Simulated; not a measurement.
Question: The bohrium ion Bh7+ is in [Rn] 5f14. Method: non-relativistic Kohn-Sham, PBE, spin-polarised, spherical densities, point nucleus; computed with a radial shooting solver on a logarithmic mesh with Libxc functionals. Open shells are filled with parallel spins first. One electron is removed from 6s, 5f, 5d, 6p in turn, with full relaxation. Which removal costs least, and what does each cost?

Answer: 6p 127.48 eV; 5f 149.55 eV; 6s 150.90 eV; 5d 310.76 eV. The 6p electron leaves first.

Time and hardware: 5 timed runs behind this took 0.53 to 0.54 s of wall time each (median 0.53 s), on one thread (processor not recorded).
